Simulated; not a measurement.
Reactions of ClF2Y, SMILES `[F][Y]([F])[Cl]`.

Gas-phase electronic energies from the program, PBE0-D4/def2-TZVP geometries. CCSD(T)/CBS adds triple-zeta CCSD(T) − MP2 to the extrapolated MP2 energy (def2 sets, frozen cores). This one scheme is used for every species. Functionals use def2-TZVPP. Elements past krypton have def2 core potentials. For Ga, In, Mg, Nb, Ti, Y, Zr outer-core shells are correlated without core-valence functions, which leaves a few kJ/mol of doubt a bond. Scalar relativity is left out up to krypton. One conformer a species, not always the lowest.

```tsv
reaction	PBE0-D4 (kcal/mol)	PBE-D4 (kcal/mol)
`[F][Y]([F])[Cl]` + `[OH][Mg][SH]` → `[OH][Y]([F])[Cl]` + `[F][Mg][SH]`	-2.2	-2.1
`[F][Y]([F])[Cl]` + `[NH]=[Nb]([NH2])([Cl])[Cl]` → `[NH2][Y]([F])[Cl]` + `[NH]=[Nb]([F])([Cl])[Cl]`	14.9	14.3
`[F][Y]([F])[Cl]` + `CO[SiH](N)Cl` → `[F][Y]([Cl])[Cl]` + `CO[SiH](N)F`	-10.2	-7.8
`[F][Y]([F])[Cl]` + `C[N](C)[Ga]([NH2])[SH]` → `[NH2][Y]([F])[Cl]` + `C[N](C)[Ga]([F])[SH]`	15.8	15.5
`[F][Y]([F])[Cl]` + `[OH][Ti]([OH])([Cl])[Cl]` → `[OH][Y]([F])[F]` + `[OH][Ti]([Cl])([Cl])[Cl]`	8.7	7.2
`[F][Y]([F])[Cl]` + `S[Si]Cl` → `[F][Y]([Cl])[Cl]` + `F[Si]S`	-4.9	-2.9
`[F][Y]([F])[Cl]` + `O[SiH]1C[SiH2]O1` → `[OH][Y]([F])[Cl]` + `F[SiH]1C[SiH2]O1`	2.8	3.5
`[F][Y]([F])[Cl]` + `[CH3][Zr]([Cl])([Cl])[Cl]` → `[CH3][Y]([F])[Cl]` + `[F][Zr]([Cl])([Cl])[Cl]`	9.2	8.7
`[F][Y]([F])[Cl]` + `[OH][In]([OH])[F]` → `[F][Y]([F])[F]` + `[OH][In]([OH])[Cl]`	-14.5	-14.5
```

Question: Give the CCSD(T)/CBS values in the same order. (An estimate is asked.)

Answer: the program gave: -2.0, 16.7, -12.0, 17.2, 7.9, -6.5, 1.6, 10.5, -13.8 kcal/mol.

Largest T1 diagnostic: 0.024, for `[OH][Ti]([Cl])([Cl])[Cl]`.

Wall-clock times of runs on species here (4 to 15 atoms): PBE-D4/def2-TZVPP single point (25 runs), 0.35 to 8.5 s each on 2 to 4 threads, plus one NVIDIA H100 GPU for 2 of the runs; PBE0-D4/def2-TZVP vibrational analysis (20 runs), 4.3 s to 2.7 min each on 2 to 4 threads. They ran on various AMD EPYC, Arm Neoverse and Intel Xeon processors (where recorded). Some hosts and some GPUs were shared, and the program was a development build.
